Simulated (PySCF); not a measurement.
Computed with PySCF 2.14.0 with TPSSh-D3(BJ)/def2-TZVP // PBE0-D3(BJ)/def2-SVP.

```python
import json, numpy as np
from pyscf import gto, dft
from fastk import lowrank_exchange
atoms = """
C      3.171754     0.208971     0.213085
C      1.881880     0.490042     0.408566
C      0.749051    -0.269062    -0.194817
C     -0.315247    -0.818476     0.784583
C     -0.971011     0.463444     1.319604
C     -0.950658     1.409526     0.091271
C     -0.285814     0.554346    -0.997861
C     -1.273494    -0.542409    -1.418370
C     -1.293807    -1.489393    -0.188834
H      3.483016    -0.625055    -0.424914
H      3.964238     0.798833     0.680940
H      1.627105     1.337104     1.057038
H      1.160054    -1.083682    -0.815462
H      0.067278    -1.487543     1.568789
H     -0.400192     0.882359     2.162313
H     -1.987855     0.268518     1.693018
H     -0.369089     2.321960     0.293095
H     -1.956253     1.737104    -0.213478
H      0.123527     1.135372    -1.836782
H     -0.916146    -1.064980    -2.318973
H     -2.264911    -0.128348    -1.658025
H     -2.296456    -1.599416     0.252055
H     -0.946971    -2.499219    -0.456838
"""
def scf(charge, spin, dm0=None):
    mol = gto.M(atom=atoms, basis='def2-tzvp', ecp={}, charge=charge, spin=spin, verbose=4, max_memory=5040)
    mf = dft.KS(mol, xc='tpssh').density_fit(auxbasis="def2-universal-jkfit")
    mf.disp = 'd3bj'
    mf.grids.level = 3
    mf.conv_tol = 1e-8
    mf.max_cycle = 60
    mf.kernel(dm0)
    if not mf.converged:
        mf = mf.newton().run(mf.mo_coeff, mf.mo_occ).undo_soscf()
    return mf
mf = scf(0, 0)
lowrank_exchange(mf)  # same exchange matrices as the stock routine, built faster for response steps
e, occ = np.ravel(mf.mo_energy), np.ravel(mf.mo_occ)
ev = 27.211386245988
occupied, empty = np.sort(e[occ > 0]) * ev, np.sort(e[occ == 0]) * ev
print("highest occupied levels (eV):", np.round(occupied[-6:], 3))
print("lowest empty levels (eV):", np.round(empty[:6], 3))
res = dict(converged=bool(mf.converged), energy=mf.e_tot, dispersion=float(mf.get_dispersion()) if mf.do_disp() else 0.0, nlc=bool(mf.do_nlc()), nao=mf.mol.nao, cycles=mf.cycles,
           occupied=occupied[-8:].tolist(), empty=empty[:8].tolist(), dipole=mf.dip_moment().tolist(), s2=float(mf.spin_square()[0]),
           mulliken=mf.mulliken_pop(verbose=3)[1].tolist(), meta_lowdin=mf.mulliken_meta(verbose=3)[1].tolist())
mf.grids = dft.gen_grid.Grids(mf.mol).set(level=2).build()  # coarser grid for the response steps
for singlet, n in ((True, 6), (False, 3)):
    td = mf.TDA(); td.singlet = singlet; td.nstates = n; td.conv_tol = 1e-4; td.kernel(); td.analyze(verbose=3)
    res["singlets" if singlet else "triplets"] = dict(e=(td.e * ev).tolist(), converged=np.ravel(td.converged).tolist(), f=td.oscillator_strength().tolist() if singlet else None)
dm = mf.make_rdm1()
res["vertical"] = []
for charge, spin in [(1, 1)]:
    ion = scf(charge, spin, np.array([dm / 2, dm / 2]) if dm.ndim == 2 else dm.sum(0))
    res["vertical"].append(dict(charge=charge, spin=spin, energy=ion.e_tot, converged=bool(ion.converged), s2=float(ion.spin_square()[0]), homo=float(np.ravel(ion.mo_energy)[np.ravel(ion.mo_occ) > 0].max() * ev)))
json.dump(res, open("result.json", "w"))
```

Output (fastk is a local helper that only speeds up exchange builds; the second block of atomic charges is the meta-Löwdin one):

```
nuclear repulsion = 469.339414095741
number of shells = 155
number of NR pGTOs = 526
number of NR cGTOs = 363
basis = def2-tzvp
ecp = {}

******** <class 'pyscf.df.df_jk.DFRKS'> ********
method = DFRKS
initial guess = minao
damping factor = 0
level_shift factor = 0
DIIS = <class 'pyscf.scf.diis.CDIIS'>
diis_start_cycle = 1
diis_space = 8
diis_damp = 0
SCF conv_tol = 1e-08
SCF conv_tol_grad = None
SCF max_cycles = 60
direct_scf = False
XC library pyscf.dft.libxc version 7.1.2
    S. Lehtola, C. Steigemann, M. J. T. Oliveira, and M. A. L. Marques,  SoftwareX 7, 1–5 (2018)
XC functionals = tpssh
    V. N. Staroverov, G. E. Scuseria, J. Tao, and J. P. Perdew,  J. Chem. Phys. 119, 12129 (2003)
radial grids:
    Treutler-Ahlrichs [JCP 102, 346 (1995); DOI:10.1063/1.469408] (M4) radial grids

becke partition: Becke, JCP 88, 2547 (1988); DOI:10.1063/1.454033
grids dens level: 3
symmetrized grids: False
small_rho_cutoff = 0
Initial guess from minao.
tot grids = 264376
******** <class 'pyscf.df.df.DF'> ********
auxbasis = def2-universal-jkfit
Calc dispersion correction with DFTD3.
Parameters: xc=tpssh, version=d3bj, atm=False
init E= -352.323469136186
  HOMO = -0.307448905618664  LUMO = -0.088591561675937  gap/eV = 5.95541
cycle= 1 E= -351.460593117818  delta_E= 0.863  |g|= 0.546  |ddm|= 3.64
  HOMO = -0.160251766957497  LUMO = 0.0549422331925445  gap/eV = 5.85573
cycle= 2 E= -351.392360557939  delta_E= 0.0682  |g|= 0.755  |ddm|= 1.57
  HOMO = -0.233358491189545  LUMO = -0.000429722732409488  gap/eV = 6.33831
cycle= 3 E= -351.539617725403  delta_E= -0.147  |g|= 0.12  |ddm|= 1.11
  HOMO = -0.239568971149133  LUMO = -0.0064509005370148  gap/eV = 6.34347
cycle= 4 E= -351.541953594442  delta_E= -0.00234  |g|= 0.064  |ddm|= 0.157
  HOMO = -0.23687164020804  LUMO = -0.00365548157518703  gap/eV = 6.34613
cycle= 5 E= -351.542878587261  delta_E= -0.000925  |g|= 0.0236  |ddm|= 0.0637
  HOMO = -0.236014668510339  LUMO = -0.00256660179458734  gap/eV = 6.35245
cycle= 6 E= -351.54301020648  delta_E= -0.000132  |g|= 0.00709  |ddm|= 0.0244
  HOMO = -0.23652197821367  LUMO = -0.00319602688612264  gap/eV = 6.34912
cycle= 7 E= -351.543022933697  delta_E= -1.27e-05  |g|= 0.000632  |ddm|= 0.00668
  HOMO = -0.236532672393366  LUMO = -0.00319267185358285  gap/eV = 6.34950
cycle= 8 E= -351.543022998923  delta_E= -6.52e-08  |g|= 0.000383  |ddm|= 0.00125
  HOMO = -0.236523528378495  LUMO = -0.00318298192830468  gap/eV = 6.34952
cycle= 9 E= -351.543023032788  delta_E= -3.39e-08  |g|= 5.15e-05  |ddm|= 0.00035
  HOMO = -0.236525317586807  LUMO = -0.003184104109625  gap/eV = 6.34954
cycle= 10 E= -351.543023033429  delta_E= -6.41e-10  |g|= 1.21e-05  |ddm|= 0.000104
  HOMO = -0.236525576761942  LUMO = -0.0031846865474634  gap/eV = 6.34953
Extra cycle  E= -351.543023033402  delta_E= 2.69e-11  |g|= 1.6e-05  |ddm|= 3.39e-05
converged SCF energy = -351.543023033402
highest occupied levels (eV): [-8.464 -8.387 -8.339 -8.196 -7.502 -6.436]
lowest empty levels (eV): [-0.087  0.858  1.396  1.605  1.937  2.165]
Calc dispersion correction with DFTD3.
Parameters: xc=tpssh, version=d3bj, atm=False
Dipole moment(X, Y, Z, Debye): -0.43682, -0.07035, -0.06172
 ** Mulliken atomic charges  **
charge of    0C =     -0.25506
charge of    1C =     -0.22677
charge of    2C =      0.03157
charge of    3C =      0.03028
charge of    4C =     -0.23475
charge of    5C =     -0.23588
charge of    6C =      0.03085
charge of    7C =     -0.19428
charge of    8C =     -0.19361
charge of    9H =      0.10897
charge of   10H =      0.11821
charge of   11H =      0.10452
charge of   12H =      0.05523
charge of   13H =      0.06708
charge of   14H =      0.10633
charge of   15H =      0.08339
charge of   16H =      0.10662
charge of   17H =      0.08329
charge of   18H =      0.06735
charge of   19H =      0.09067
charge of   20H =      0.08272
charge of   21H =      0.08250
charge of   22H =      0.09078
 ** Mulliken atomic charges  **
charge of    0C =     -0.26427
charge of    1C =     -0.09962
charge of    2C =     -0.07916
charge of    3C =     -0.06501
charge of    4C =     -0.20315
charge of    5C =     -0.20315
charge of    6C =     -0.06500
charge of    7C =     -0.19948
charge of    8C =     -0.19945
charge of    9H =      0.10685
charge of   10H =      0.11404
charge of   11H =      0.10201
charge of   12H =      0.08856
charge of   13H =      0.09654
charge of   14H =      0.09711
charge of   15H =      0.09661
charge of   16H =      0.09709
charge of   17H =      0.09662
charge of   18H =      0.09654
charge of   19H =      0.09762
charge of   20H =      0.09555
charge of   21H =      0.09555
charge of   22H =      0.09761
tot grids = 176080

******** <class 'pyscf.tdscf.rks.TDA'> for <class 'pyscf.df.df_jk.DFRKS'> ********
nstates = 6 singlet
deg_eia_thresh = 1.000e-03
wfnsym = None
conv_tol = 0.0001
eigh lindep = 1e-12
eigh level_shift = 0
eigh max_cycle = 100

Excitation energies (eV)
[6.90794186 7.00018924 7.10547327 7.38880171 7.61783778 7.6569554 ]

** Singlet excitation energies and oscillator strengths **
Excited State   1:      6.90794 eV    179.48 nm  f=0.0066
Excited State   2:      7.00019 eV    177.12 nm  f=0.0828
Excited State   3:      7.10547 eV    174.49 nm  f=0.3998
Excited State   4:      7.38880 eV    167.80 nm  f=0.0052
Excited State   5:      7.61784 eV    162.76 nm  f=0.0067
Excited State   6:      7.65696 eV    161.92 nm  f=0.0036

******** <class 'pyscf.tdscf.rks.TDA'> for <class 'pyscf.df.df_jk.DFRKS'> ********
nstates = 3 triplet
deg_eia_thresh = 1.000e-03
wfnsym = None
conv_tol = 0.0001
eigh lindep = 1e-12
eigh level_shift = 0
eigh max_cycle = 100

Excitation energies (eV)
[4.31161163 6.85000593 6.9722009 ]

** Triplet excitation energies and oscillator strengths **
Excited State   1:      4.31161 eV    287.56 nm  f=0.0000
Excited State   2:      6.85001 eV    181.00 nm  f=0.0000
Excited State   3:      6.97220 eV    177.83 nm  f=0.0000

nuclear repulsion = 469.339414095741
number of shells = 155
number of NR pGTOs = 526
number of NR cGTOs = 363
basis = def2-tzvp
ecp = {}

******** <class 'pyscf.df.df_jk.DFUKS'> ********
method = DFUKS
initial guess = minao
damping factor = 0
level_shift factor = 0
DIIS = <class 'pyscf.scf.diis.CDIIS'>
diis_start_cycle = 1
diis_space = 8
diis_damp = 0
SCF conv_tol = 1e-08
SCF conv_tol_grad = None
SCF max_cycles = 60
direct_scf = False
number electrons alpha = 34  beta = 33
XC library pyscf.dft.libxc version 7.1.2
    S. Lehtola, C. Steigemann, M. J. T. Oliveira, and M. A. L. Marques,  SoftwareX 7, 1–5 (2018)
XC functionals = tpssh
    V. N. Staroverov, G. E. Scuseria, J. Tao, and J. P. Perdew,  J. Chem. Phys. 119, 12129 (2003)
radial grids:
    Treutler-Ahlrichs [JCP 102, 346 (1995); DOI:10.1063/1.469408] (M4) radial grids

becke partition: Becke, JCP 88, 2547 (1988); DOI:10.1063/1.454033
grids dens level: 3
symmetrized grids: False
small_rho_cutoff = 0
tot grids = 264376
******** <class 'pyscf.df.df.DF'> ********
auxbasis = def2-universal-jkfit
Calc dispersion correction with DFTD3.
Parameters: xc=tpssh, version=d3bj, atm=False
init E= -351.543023033402
  alpha nocc = 34  HOMO = -0.236525316846876  LUMO = -0.00318416944571709
  beta  nocc = 33  HOMO = -0.275694613990762  LUMO = -0.236525316846876

WARN: HOMO -0.236525316846876 >= LUMO -0.236525316846876

cycle= 1 E= -351.172773048009  delta_E= 0.37  |g|= 0.258  |ddm|= 0.439
  alpha nocc = 34  HOMO = -0.440379160842138  LUMO = -0.301387020853873
  beta  nocc = 33  HOMO = -0.459543644843297  LUMO = -0.439646037319713

WARN: HOMO -0.440379160842138 >= LUMO -0.439646037319713

cycle= 2 E= -350.956565861926  delta_E= 0.216  |g|= 0.599  |ddm|= 1.01
  alpha nocc = 34  HOMO = -0.464251062944724  LUMO = -0.199022285092212
  beta  nocc = 33  HOMO = -0.454744635857288  LUMO = -0.417404432810763
  HOMO = -0.454744635857  LUMO = -0.417404432811  gap/eV = 1.01608
cycle= 3 E= -351.20583956971  delta_E= -0.249  |g|= 0.155  |ddm|= 0.778
  alpha nocc = 34  HOMO = -0.4434105727942  LUMO = -0.198322354873852
  beta  nocc = 33  HOMO = -0.433111400086059  LUMO = -0.409295702206105
  HOMO = -0.433111400086  LUMO = -0.409295702206  gap/eV = 0.64806
cycle= 4 E= -351.220437010836  delta_E= -0.0146  |g|= 0.0458  |ddm|= 0.137
  alpha nocc = 34  HOMO = -0.438525836851545  LUMO = -0.197262631482101
  beta  nocc = 33  HOMO = -0.433680605538349  LUMO = -0.405782446087176
  HOMO = -0.433680605538  LUMO = -0.405782446087  gap/eV = 0.75915
cycle= 5 E= -351.221196100355  delta_E= -0.000759  |g|= 0.0325  |ddm|= 0.0681
  alpha nocc = 34  HOMO = -0.436522993927185  LUMO = -0.198688292598071
  beta  nocc = 33  HOMO = -0.434429294818258  LUMO = -0.403913664164872
  HOMO = -0.434429294818  LUMO = -0.403913664165  gap/eV = 0.83037
cycle= 6 E= -351.221790175568  delta_E= -0.000594  |g|= 0.0145  |ddm|= 0.0383
  alpha nocc = 34  HOMO = -0.43816227560046  LUMO = -0.19781439628073
  beta  nocc = 33  HOMO = -0.436802751345009  LUMO = -0.403495677913448
  HOMO = -0.436802751345  LUMO = -0.403495677913  gap/eV = 0.90633
cycle= 7 E= -351.221912368396  delta_E= -0.000122  |g|= 0.00374  |ddm|= 0.0179
  alpha nocc = 34  HOMO = -0.4382932800488  LUMO = -0.197539184134815
  beta  nocc = 33  HOMO = -0.43718303986893  LUMO = -0.403182149564916
  HOMO = -0.437183039869  LUMO = -0.403182149565  gap/eV = 0.92521
cycle= 8 E= -351.221924171499  delta_E= -1.18e-05  |g|= 0.00219  |ddm|= 0.00852
  alpha nocc = 34  HOMO = -0.438322838727023  LUMO = -0.197440557269957
  beta  nocc = 33  HOMO = -0.437218490545604  LUMO = -0.403068149655052
  HOMO = -0.437218490546  LUMO = -0.403068149655  gap/eV = 0.92928
cycle= 9 E= -351.221927053415  delta_E= -2.88e-06  |g|= 0.00106  |ddm|= 0.00309
  alpha nocc = 34  HOMO = -0.438307087393799  LUMO = -0.197367766431398
  beta  nocc = 33  HOMO = -0.437195902478312  LUMO = -0.402987394862741
  HOMO = -0.437195902478  LUMO = -0.402987394863  gap/eV = 0.93086
cycle= 10 E= -351.221927828866  delta_E= -7.75e-07  |g|= 0.00036  |ddm|= 0.00156
  alpha nocc = 34  HOMO = -0.438370583135299  LUMO = -0.197349196582181
  beta  nocc = 33  HOMO = -0.437233291918233  LUMO = -0.402992227999555
  HOMO = -0.437233291918  LUMO = -0.402992228  gap/eV = 0.93175
cycle= 11 E= -351.22192792475  delta_E= -9.59e-08  |g|= 0.000167  |ddm|= 0.000617
  alpha nocc = 34  HOMO = -0.438369566103783  LUMO = -0.197355380170894
  beta  nocc = 33  HOMO = -0.437226245219719  LUMO = -0.402993107780752
  HOMO = -0.43722624522  LUMO = -0.402993107781  gap/eV = 0.93153
cycle= 12 E= -351.221927944071  delta_E= -1.93e-08  |g|= 8.23e-05  |ddm|= 0.000248
  alpha nocc = 34  HOMO = -0.438357978738853  LUMO = -0.197361819128748
  beta  nocc = 33  HOMO = -0.437211988745027  LUMO = -0.402992220057417
  HOMO = -0.437211988745  LUMO = -0.402992220057  gap/eV = 0.93117
cycle= 13 E= -351.221927947104  delta_E= -3.03e-09  |g|= 5.67e-05  |ddm|= 0.000151
  alpha nocc = 34  HOMO = -0.438371781847432  LUMO = -0.197343140421296
  beta  nocc = 33  HOMO = -0.437224894305064  LUMO = -0.402981622385461
  HOMO = -0.437224894305  LUMO = -0.402981622385  gap/eV = 0.93181
Extra cycle  E= -351.221927940566  delta_E= 6.54e-09  |g|= 0.000119  |ddm|= 0.000162
converged SCF energy = -351.221927940566  <S^2> = 0.75543588  2S+1 = 2.0054285
```

Cost: about 60 core-minutes (a rough figure).
